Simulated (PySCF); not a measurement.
H$_{2}$FNSe (SMILES N[Se]F), singlet, at a GFN2-xTB geometry; PBE0/6-31G, IEF-PCM(water) in PySCF.

Starting point, a job that works:

The PySCF input:
```python
from pyscf import gto, scf, dft, solvent

mol = gto.Mole()
mol.atom = '''
    Se    0.05217282   -0.03863285    0.42023329
    F     0.15551170    1.45928843   -0.70013308
    N    -0.33136886   -1.28879333   -0.76628674
    H     0.39303948   -1.54177508   -1.42626823
    H    -1.24693869   -1.25675054   -1.19645873
'''
mol.basis = '6-31g'
mol.verbose = 3
mol.build()

mf = dft.RKS(mol)
mf.xc = 'pbe0'
mf = mf.PCM()
mf.with_solvent.method = 'IEF-PCM'
mf.with_solvent.eps = 78.3553
mf.kernel()
```

It converges to -2556.47963 Eh.

Edit:
```diff
 mf.xc = 'pbe0'
-mf = mf.PCM()
-mf.with_solvent.method = 'IEF-PCM'
-mf.with_solvent.eps = 78.3553
+mf.PCM()
 mf.kernel()
```

Task: Predict the outcome of the edited job.

Result: mf.PCM() returns a new object, which wasn't kept. The run ends without an error, but with the wrong result: -2556.46692 Eh against -2556.47963 Eh for the correct input (7.98 kcal/mol).

Edit:
```diff
 mf = mf.PCM()
-mf.with_solvent.method = 'IEF-PCM'
+mf.with_solvent.method = 'IEFPCM-SMD'
 mf.with_solvent.eps = 78.3553
```

Task: Predict the outcome of the edited job.

Result: The model's name is misspelt. The run stops with an error: `RuntimeError: Unknown implicit solvent model: IEFPCM-SMD`.
